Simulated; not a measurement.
Spin polarisation of the 2p1 shell in C+. Start: [He] 2s2 2p(up 0.5, down 0.5); electrons of 2p are moved from spin down to spin up, other shells keep equal spins. All-electron calculation, non-relativistic Kohn-Sham, r2SCAN, spin-polarised, spherical densities, point nucleus; meta-GGA in the generalised Kohn-Sham scheme. Program: a radial shooting solver on a logarithmic mesh with Libxc functionals. Estimate the energy gained and the exchange splitting at a moment of 1 Bohr magnetons.

Answer. At moment 1 the spin-polarisation energy is -0.591 eV and the 2p exchange splitting 2.307 eV, that is 2.307 eV per Bohr magneton; E = -I m^2/4 would give I = 2.365 eV.

Timing: of two timed runs behind this, the shorter took 0.06 s of wall time and the longer 0.08 s, on one thread (processor not recorded).
